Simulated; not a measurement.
Computed with an electronic-structure code on PBE0-D4/def2-TZVP structures; ΔE is electronic, products minus reactants. CCSD(T)/CBS adds triple-zeta CCSD(T) − MP2 to the extrapolated MP2 energy (def2 sets, frozen cores). This one scheme is used for every species. Each species was taken in one conformer, which may not be the lowest.

Reaction (ligand exchange at the Si–N bond): `CN([SiH3])[SiH2]O` + `[NH2][Al]([NH2])[OH]` → `[NH2][Al]([NH2])[O][SiH3]` + `CN[SiH2]O`

| species | CCSD(T)/CBS(def2) energy (Eh) |
| --- | --- |
| `CN([SiH3])[SiH2]O` | -751.58704 |
| `[NH2][Al]([NH2])[OH]` | -429.75083 |
| `[NH2][Al]([NH2])[O][SiH3]` | -720.07383 |
| `CN[SiH2]O` | -461.28708 |

Problem. Work out ΔE.

Solution. ΔE = (-720.07383) + (-461.28708) − (-751.58704) − (-429.75083) = -0.02304 Eh = -60.5 kJ/mol.

Largest T1 diagnostic among the species: 0.011.

From PBE to PBE0 (25 % exact exchange), in def2-TZVPP and without D4, ΔE moves by −3.6 kJ/mol. The D4 term adds +8.0 kJ/mol with B3LYP and +4.2 kJ/mol with PBE0; it sums over pairs of atoms, weighted by their polarisabilities, and B3LYP, whose exchange is more repulsive, gets the larger term.

B3LYP here is the variant with VWN-RPA as its local correlation; programs differ in this.

Wall times of runs on species here: PBE0-D4/def2-TZVP vibrational analysis (3 runs), 2.4 to 2.8 min each. They ran on 2 to 4 threads of Arm Neoverse V2 (where recorded). Some shared hosts; development build.
